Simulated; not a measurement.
Reaction (silylene formation by 1,1-elimination): `C=C(F)[SiH2]Cl` → `C=CF` + `[SiH]Cl`

Gas-phase electronic energies from the program, PBE0-D4/def2-TZVP geometries. CCSD(T)/CBS adds triple-zeta CCSD(T) − MP2 to the extrapolated MP2 energy (def2 sets, frozen cores). This one scheme is used for every species. Functionals use def2-TZVPP. Each species was taken in one conformer, which may not be the lowest.

`C=C(F)[SiH2]Cl`:

```xyz
9

C    -0.755    0.939    1.049
C    -0.453    0.505   -0.165
F    -1.080    1.035   -1.237
Si    0.827   -0.799   -0.553
Cl   -0.064   -2.417   -1.442
H    -0.257    0.511    1.908
H    -1.494    1.716    1.210
H     1.837   -0.270   -1.496
H     1.438   -1.221    0.727
```

`C=CF`:

Cartesian coordinates in Å:
```
C -0.413 -0.300 -0.482
C 0.326 0.227 0.472
F 1.311 1.093 0.218
H -0.253 -0.052 -1.523
H -1.197 -0.996 -0.219
H 0.225 0.027 1.533
```

`[SiH]Cl`:

```xyz
3

Si    0.139   -0.798   -0.161
Cl    1.061    0.906    0.588
H    -1.200   -0.109   -0.427
```

```json
{"level": "PBE0-D4", "ΔE (kcal/mol)": "47.3"}
{"level": "ωB97X-V", "ΔE (kcal/mol)": "48.2"}
{"level": "MP2/def2-QZVPP", "ΔE (kcal/mol)": "49.5"}
{"level": "SCS-MP2/def2-QZVPP", "ΔE (kcal/mol)": "47.2"}
```

Q: What does CCSD(T)/CBS give? (Best estimate.)

A: the program gave: +45.8 kcal/mol. The listed levels differ from it by 1.5, 2.4, 3.7, 1.4 kcal/mol.

Largest T1 diagnostic among the species: 0.013.

From PBE to PBE0 (25 % exact exchange), in def2-TZVPP and without D4, ΔE moves by +2.9 kcal/mol. In def2-TZVPP, CCSD(T) changes the Hartree–Fock value by +2.3 kcal/mol (the triples alone add +0.7 kcal/mol) and MP2 changes it by +6.6 kcal/mol.

CCSD(T)/CBS has its own doubt, a few kJ/mol and more with outer-core shells, so smaller differences from it don't rank the levels.

Wall times of runs on species here (3 to 9 atoms): PBE0-D4/def2-TZVPP single point (3 runs), 0.91 to 2.8 s each on 2 to 4 threads; PBE0-D4/def2-TZVP relaxation (3 runs), 5.5 to 30 s each on 2 to 4 threads; MP2/def2-QZVPP single point (2 runs), 5.5 to 17 s each on 2 to 4 threads; PBE0-D4/def2-TZVP vibrational analysis (2 runs), 11 to 30 s each on 2 threads. The processor was Arm Neoverse V1 (where recorded). Some hosts were shared, so the times are rough. The program was a development build.
